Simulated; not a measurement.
Reactions of C$_{2}$H$_{6}$GeOSi (`[SiH3]C#C[O][GeH3]`).

Calculated with an electronic-structure code (gas phase, PBE0-D4/def2-TZVP geometries, no zero-point term in ΔE). CCSD(T)/CBS is the MP2 limit (def2-TZVPP, def2-QZVPP) plus CCSD(T) − MP2 in def2-TZVPP, frozen cores. This one scheme is used for every species. Functionals use def2-TZVPP. For Ge, Se outer-core shells are correlated without core-valence functions, which leaves a few kJ/mol of doubt a bond. Scalar relativity is left out up to krypton. Each species was taken in one conformer, which may not be the lowest.

```
                                                                  reaction  ωB97M-V (kJ/mol)  CCSD/CBS(def2) (kJ/mol)  MP2/CBS(def2) (kJ/mol)  r2SCAN-D4 (kJ/mol)  CCSD(T)/CBS(def2) (kJ/mol)
       `[SiH3]C#C[O][GeH3]` + `O[SiH3]` → `[SiH3][O][GeH3]` + `OC#C[SiH3]`                 6                        5                      10                   9                           6
               `[SiH3]C#C[O][GeH3]` + `CCO` → `CC[O][GeH3]` + `OC#C[SiH3]`                19                       18                      20                  20                          19
`[SiH3]C#C[O][GeH3]` + `ClB1C[SiH2]1` → `ClB1C[SiH]1[GeH3]` + `OC#C[SiH3]`                17                       15                      18                  12                          13
            `[SiH3]C#C[O][GeH3]` + `C[SeH]` → `C[Se][GeH3]` + `OC#C[SiH3]`               -14                      -15                     -16                 -14                         -15
 `[SiH3]C#C[O][GeH3]` + `F[SiH]1CN1` → `F[SiH]1C[N]1[GeH3]` + `OC#C[SiH3]`                20                       16                      16                  22                          16
                  `[SiH3]C#C[O][GeH3]` + H–F → `FC#C[SiH3]` + `[OH][GeH3]`                63                       69                      79                  67                          71
    `[SiH3]C#C[O][GeH3]` + `C[SiH2]N` → `C[SiH2][NH][GeH3]` + `OC#C[SiH3]`                33                       31                      33                  37                          31
```

Largest T1 diagnostic: 0.013, for `ClB1C[SiH2]1`.

Wall-clock times of runs on species here (2 to 13 atoms): PBE0-D4/def2-TZVPP single point (17 runs), 0.15 to 5.5 s each; B97M-V/def2-TZVPP single point (14 runs), 0.45 to 11 s each; wB97M-V/def2-TZVPP single point (17 runs), 0.55 to 16 s each; MP2/def2-QZVPP single point (15 runs), 4.3 to 36 s each; PBE0-D4/def2-TZVP relaxation (17 runs), 0.76 to 57 s each; PBE0-D4/def2-TZVP vibrational analysis (14 runs), 1.2 s to 2.9 min each. They ran on 2 to 4 threads of various AMD EPYC, Arm Neoverse and Intel Xeon processors (where recorded). Some hosts were shared, so the times are rough. The program was a development build.
